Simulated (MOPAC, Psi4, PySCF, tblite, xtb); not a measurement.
Dimer C5H5N ··· H3O+ (SMILES c1ccncc1 and [OH3+]) (charge +1) at R = 3.79 Å between the centres of mass, closest contact 1.44 Å (lowest of the rigid-body minima from ten starts at GFN2-xTB). Geometry in Å and degrees:

```
N
C 1 1.3330
C 1 1.3330 2 117.45
H 2 1.0849 1 116.18 3 -180.00
H 3 1.0849 1 116.19 2 180.00
C 2 1.3902 4 120.30 1 -180.00
H 6 1.0819 2 120.26 4 0.00
C 6 1.3881 7 121.26 2 -180.00
H 8 1.0825 6 120.72 7 0.00
C 8 1.3881 9 120.72 6 180.00
H 10 1.0819 8 121.25 9 0.00
H 1 1.4363 2 120.81 4 -2.13
O 12 0.9811 2 151.23 4 -5.62
H 13 0.9811 12 113.40 2 93.95
H 13 0.9811 14 113.40 12 -131.22
```

- GFN2-xTB (tblite)
- SAPT0/jun-cc-pVDZ, frozen core (Psi4)
- BLYP/def2-TZVP, counterpoise-corrected (Psi4)
- BLYP-D3(BJ)/def2-TZVP, counterpoise-corrected (Psi4)
- PBE/def2-TZVP, counterpoise-corrected (Psi4)
- PBE-D3(BJ)/def2-TZVP, counterpoise-corrected (Psi4)
- HF/aug-cc-pVDZ, counterpoise-corrected (Psi4)
- MP2/aug-cc-pVDZ = DF-MP2/aug-cc-pVDZ, frozen core, counterpoise-corrected in Psi4
- SCS-MP2/aug-cc-pVDZ = DF-SCS-MP2/aug-cc-pVDZ, frozen core, counterpoise-corrected (Psi4)
- PM3, restricted, heats of formation (MOPAC)
- PM7, restricted, heats of formation (MOPAC)
- GFN1-xTB (xtb)
- RKS-B3LYP/6-31G* = restricted B3LYP/6-31G*, spherical d, no counterpoise correction (PySCF)
- RMP2/3-21G = restricted MP2 (frozen core)/3-21G, no counterpoise correction in PySCF 2.14.0
- RMP2/6-31G* = restricted MP2 (frozen core)/6-31G*, spherical d, no counterpoise correction (PySCF)
- RHF/LANL2DZ = PySCF with restricted Hartree-Fock/LANL2DZ, no counterpoise correction

Question: What interaction energy does each level give?

Answer: 
```tsv
method	E_int / kJ/mol
RMP2/3-21G	-215.38
PBE-D3(BJ)/def2-TZVP	-201.00
RKS-B3LYP/6-31G*	-199.18
BLYP-D3(BJ)/def2-TZVP	-197.69
RHF/LANL2DZ	-195.55
PBE/def2-TZVP	-195.27
SAPT0/jun-cc-pVDZ	-193.21
RMP2/6-31G*	-190.17
BLYP/def2-TZVP	-187.03
MP2/aug-cc-pVDZ	-181.58
SCS-MP2/aug-cc-pVDZ	-176.53
GFN1-xTB	-169.62
PM7	-168.44
HF/aug-cc-pVDZ	-167.42
GFN2-xTB	-161.14
PM3	-151.39
```
